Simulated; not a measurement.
Calculated with an electronic-structure code (gas phase, PBE0-D4/def2-TZVP geometries, no zero-point term in ΔE). CBS: MP2 limit from def2 TZ/QZ plus the TZ coupled-cluster correction, frozen cores. This one scheme is used for every species. Functionals use def2-TZVPP. One conformer a species, not always the lowest.

Consider the hydrogenolysis of a B–O bond: `C[SiH2]B(O)Cl` + H₂ → `C[SiH2]BCl` + H₂O.

`C[SiH2]B(O)Cl`:

Cartesian coordinates in Å:
```
C 0.865 -0.340 1.483
Si -0.577 0.193 0.414
B -0.222 -0.142 -1.555
O -0.496 0.709 -2.563
Cl 0.501 -1.685 -2.030
H 0.640 -0.203 2.543
H 1.761 0.237 1.246
H 1.088 -1.395 1.312
H -0.876 1.645 0.618
H -1.808 -0.558 0.795
H -0.877 1.539 -2.262
```

H₂:

```xyz
2

H     0.240    0.023   -0.284
H    -0.240   -0.023    0.284
```

`C[SiH2]BCl`:

Z-matrix (Å, degrees):
```
C
Si 1 1.872
H 1 1.092 2 110.6
H 1 1.092 2 111.1 3 120.3
H 1 1.092 2 110.6 3 -119.4
B 2 2.017 1 113.6 3 59.7
H 2 1.494 1 110.7 3 -61.3
H 2 1.494 1 110.7 3 -179.2
Cl 6 1.744 2 120.7 1 -0.0
H 6 1.195 2 123.8 1 180.0
```

H₂O:

```xyz
3

O    -0.374   -0.003   -0.108
H     0.141   -0.738    0.230
H     0.233    0.741   -0.122
```

| level | ΔE (eV) |
| --- | --- |
| r2SCAN-D4 | 1.34 |
| B2PLYP | 1.26 |
| PBE0 | 1.22 |
| HF/def2-TZVPP | 1.09 |

Question: What does CCSD(T)/CBS give? (Best estimate.)

Answer: The calculation gave: +1.21 eV. The listed levels differ from it by 0.13, 0.05, 0.01, -0.12 eV.

Largest T1 diagnostic among the species: 0.013.

In def2-TZVPP, CCSD(T) changes the Hartree–Fock value by +0.14 eV (the triples alone add +0.05 eV) and MP2 changes it by +0.20 eV. The D4 term adds +0.05 eV with B3LYP and +0.03 eV with PBE0; it sums over pairs of atoms, weighted by their polarisabilities, and B3LYP, whose exchange is more repulsive, gets the larger term.

B3LYP here is the variant with VWN-RPA as its local correlation; programs differ in this.

CCSD(T)/CBS has its own doubt, a few kJ/mol and more with outer-core shells, so smaller differences from it don't rank the levels.

Wall-clock times of runs on species here (2 to 11 atoms): PBE0-D4/def2-TZVP vibrational analysis (3 runs), 0.15 to 98 s each on 2 threads; PBE0-D4/def2-TZVPP single point (4 runs), 0.05 to 2.5 s each on 2 to 4 threads; r2SCAN-D4/def2-TZVPP single point (4 runs), 0.2 to 4 s each on 2 to 4 threads; PBE0-D4/def2-TZVP relaxation (4 runs), 0.15 to 35 s each on 2 to 4 threads; CCSD(T)/def2-TZVPP single point (4 runs), 0.1 s to 2 min each on 2 to 4 threads. They ran on Arm Neoverse V2 or Intel Xeon Platinum 8581C (where recorded). Some hosts were shared, and the program was a development build.
